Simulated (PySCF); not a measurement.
**CmO at ROHF**

Level: ROHF. Cm ANO-RCC-VDZP, O ANO-RCC-VDZP; spin-free X2C with a Gaussian nucleus (PySCF 2.14).

```json
{
  "state": "nonet, about 7.1 electrons in the 5f shell (Mulliken)",
  "bond length": "1.859 Å",
  "harmonic wavenumber": "841 cm⁻¹",
  "force constant": "6.26 mdyn/Å",
  "rotational constant Be": "0.3247 cm⁻¹",
  "anharmonicity ωexe": "1.83 cm⁻¹",
  "vibration–rotation constant αe": "0.00106 cm⁻¹",
  "bond order (Mayer)": "1.77",
  "dipole moment (positive dipole means Cm(−)O(+))": "-6.45 D"
}
```

Spin–orbit coupling is left out, which matters for elements this heavy, above all for dissociation energies. Hartree–Fock leaves out correlation, which carries a large part of most bond energies and some tenths to 1 eV of ionisation energies. The state is the lowest single determinant that the PBE0 search found; with open d or f shells the true ground state can be another one.
